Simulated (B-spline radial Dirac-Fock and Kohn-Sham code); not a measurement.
X-ray scattering factor of No⁷¹⁺

System: the No⁷¹⁺ ion, 1s2 2s2 2p6 3s2 3p6 3d10 4s2 4p1.

Input of the calculation (task.json; shells as n, l, electrons):

```json
{"items": [{
  "Z": 102,
  "q": 71,
  "cfg": [[1, 0, 2], [2, 0, 2], [2, 1, 6], [3, 0, 2], [3, 1, 6], [3, 2, 10], [4, 0, 2], [4, 1, 1]],
  "A": 259,
  "rrms": 5.8989,
  "do": ["scatter"],
  "s": [0.0, 0.05, 0.1, 0.15, 0.2, 0.25, 0.3, 0.35, 0.4, 0.45, 0.5, 0.6, 0.7, 0.8, 0.9, 1.0, 1.1, 1.2, 1.4, 1.6, 1.8, 2.0, 2.5, 3.0, 3.5, 4.0, 5.0, 6.0],
  "pz": [0, 0.1, 0.2, 0.3, 0.4, 0.5, 0.6, 0.8, 1.0, 1.2, 1.4, 1.6, 1.8, 2.0, 2.5, 3.0, 4.0, 5.0, 7.0, 10.0, 15.0, 20.0, 30.0, 40.0, 60.0, 100.0],
  "hv_scatter": [5000, 8047.8, 10000, 17479.3, 20000, 50000, 100000, 200000]
}]}
```

Command: `python xray_run.py task.json out`

Method: Dirac-Fock orbitals of the configuration average with a finite nucleus. Computed with a radial atomic solver. f₀ is the Fourier transform of the spherical electron density, S the Waller-Hartree incoherent function, and s = sin θ/λ. The electron scattering factor follows from the Mott-Bethe formula f_e = 0.023934 Å⁻¹·(Z − f₀)/s².

```csv
s (Å⁻¹),f₀,S,f_e (Å)
0,31.000,0.000,–
0.05,30.990,0.011,679.821
0.1,30.960,0.044,170.027
0.15,30.910,0.098,75.620
0.2,30.841,0.174,42.578
0.25,30.752,0.270,27.284
0.3,30.644,0.387,18.976
0.35,30.518,0.522,13.966
0.4,30.373,0.676,10.715
0.45,30.210,0.846,8.485
0.5,30.030,1.033,6.890
0.6,29.621,1.448,4.812
0.7,29.152,1.912,3.558
0.8,28.627,2.414,2.744
0.9,28.054,2.944,2.185
1,27.438,3.493,1.785
1.1,26.788,4.053,1.488
1.2,26.110,4.616,1.261
1.4,24.693,5.735,0.944
1.6,23.237,6.823,0.736
1.8,21.782,7.870,0.593
2,20.359,8.874,0.488
2.5,17.070,11.213,0.325
3,14.263,13.307,0.233
3.5,11.942,15.150,0.176
4,10.063,16.774,0.138
5,7.444,19.538,0.091
6,5.974,21.762,0.064
```

f₀ starts at the number of electrons, 31, and has fallen to half at s ≈ 2.78 Å⁻¹. The sum of ⟨r²⟩ over the electrons is 0.5423 bohr². For an ion f_e diverges as s goes to zero, because of the net charge.
